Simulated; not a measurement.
Reactions of `CC(C)(N)O`.

Calculated with an electronic-structure code (gas phase, PBE0-D4/def2-TZVP geometries, no zero-point term in ΔE). CBS: MP2 limit from def2 TZ/QZ plus the TZ coupled-cluster correction, frozen cores. This one scheme is used for every species, atoms too. For atomizations the MP2-based limit and the directly extrapolated one differ by several kJ/mol either way, and by 10 to 25 for some Ge, Se and Sn compounds, so smaller differences from it don't rank the levels. Functionals use def2-TZVPP. B3LYP here is the variant with VWN-RPA as its local correlation; programs differ in this. Open shells (•) are unrestricted, without spin–orbit coupling. Spin–orbit coupling would lower the free atoms: a little for C, O. Elements past krypton have def2 core potentials. Bonds to Te are less sure, by a few kJ/mol each and by 10 to 20 or more in all where they break to atoms, as the def2 sets lack core-valence functions. Each species was taken in one conformer, which may not be the lowest.

| reaction | B2PLYP (kJ/mol) | ωB97X-V (kJ/mol) | B3LYP-D4 (kJ/mol) | r2SCAN-D4 (kJ/mol) |
| --- | --- | --- | --- | --- |
| `CC(C)(N)O` → `[CH2]` (triplet) + `CC(N)O` | 422 | 445 | 424 | 413 |
| `CC(C)(N)O` + H₂S → `CC(N)(O)S` + CH₄ | -10 | -8 | -14 | -14 |
| `CC(C)(N)O` → 3 C• + 9 H• + N• + O• | 5299 | 5364 | 5357 | 5351 |
| `CC(C)(N)O` + H₂ → `CC(C)N` + H₂O | -81 | -72 | -76 | -70 |
| `CC(C)(N)O` + `Cl[SiH2]N[SiH2]Cl` → `CN([SiH2]Cl)[SiH2]Cl` + `CC(N)O` | 37 | 36 | 31 | 40 |
| `CC(C)(N)O` + `NC[SiH3]` → `CNC[SiH3]` + `CC(N)O` | 20 | 23 | 19 | 24 |
| `CC(C)(N)O` + `[OH][Al]([F])[Cl]` → `C[O][Al]([F])[Cl]` + `CC(N)O` | 51 | 54 | 48 | 58 |
| `CC(C)(N)O` + H–F → `CC(C)(O)F` + NH₃ | -38 | -39 | -39 | -42 |
| `CC(C)(N)O` + `CC[Te]B(O)O` → `CC(C)[Te]B(O)O` + `CC(N)O` | -8 | -5 | -9 | -5 |
| `CC(C)(N)O` → `CCOCN` | 36 | 40 | 35 | 42 |

(1) Give the CCSD(T)/CBS values in the same order. (Estimate.)

Largest T1 diagnostic: 0.012, for `CC[Te]B(O)O`.

Results:

(1) The program gave: 437, -7, 5359, -80, 40, 27, 63, -26, -7, 48 kJ/mol.

Wall times of runs on species here (2 to 16 atoms): PBE0-D4/def2-TZVPP single point (21 runs), 0.05 to 6.5 s each on 2 to 4 threads, plus one NVIDIA H100 GPU for 3 of the runs; PBE0-D4/def2-TZVP vibrational analysis (17 runs), 0.15 s to 3.7 min each on 2 to 4 threads, plus one NVIDIA H100 GPU for one of the runs. They ran on various AMD EPYC and Arm Neoverse processors (where recorded). Some hosts and some GPUs were shared with other jobs. The program was a development build.
